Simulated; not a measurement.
Question: These are the eigenvalues of the occupied orbitals of an atom or ion with whole-number occupations (hartree). Calculated with a radial shooting solver on a logarithmic mesh with Libxc functionals: scalar-relativistic Kohn-Sham, PBE, spin-polarised, spherical densities, finite nucleus; Fermi nuclear charge, rms radius of each element as measured or else 0.836 A^(1/3) + 0.57 fm.

1s down: -5239.497
1s up: -5239.497
2s up: -1012.908
2s down: -1012.907
2p up: -814.3878
2p down: -814.3874
3s up: -262.7534
3s down: -262.7431
3p up: -208.6746
3p down: -208.6635
3d up: -167.6229
3d down: -167.6141
4s up: -70.42265
4s down: -70.41612
4p up: -52.81692
4p down: -52.81158
4d up: -37.17594
4d down: -37.16992
4f up: -21.35914
4f down: -21.34935
5s up: -16.56598
5s down: -16.53545
5p up: -10.92625
5p down: -10.88738
5d up: -5.57824
5d down: -5.53347
6s up: -2.75934
6s down: -2.72107
6p up: -1.46939
6p down: -1.44298
5f up: -0.74385
5f down: -0.70170

Which element is it, and in what charge state? The configuration may be excited. Open shells, if any, are filled with parallel spins first.

Answer: Z = 100, fermium, charge +2: Fm2+ in [Rn] 5f12. The list shows which subshells hold electrons but not how many an open one holds; the 1s level, -5239.5 hartree, gives Z - s = 102.4 by -(Z - s)^2/2, which with screening and relativity narrows Z to a few neighbours, and the depths of the outer levels then fix element, charge and occupations together.

Timing: the run behind this took 0.46 s of wall time on one thread (processor not recorded).
